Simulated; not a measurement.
Question: Charge is removed step by step from the 6p3/2 level of U, starting from [Hg] 5f3 6p(1/2: 2, 3/2: 4) 6d1 7s2. All-electron calculation, Dirac Kohn-Sham, PBEsol, spin-unpolarised, spherical densities, point nucleus; open shells fill j = l - 1/2 first. Program: a radial shooting solver on a logarithmic mesh with Libxc functionals. At the starting occupation the eigenvalue is -20.816 eV. Estimate the energy to remove one whole electron from this level, the eigenvalue at the end, and how far E(n) bends from a straight line.

Answer: Delta-SCF 25.122 eV; final eigenvalue -29.682 eV; the deviation from the straight line is -1.111 eV at 0.5 electron removed, the largest on the grid computed. Slater's transition state (half an electron removed) gives 25.060 eV. Integrating minus the eigenvalue over the occupation (Janak's theorem) gives 25.122 eV. The mean slope of the eigenvalue, de/dn, is 8.87 eV per electron.

Run times: 11 timed runs behind this took 0.31 to 0.33 s of wall time each (median 0.31 s), on one thread (processor not recorded).
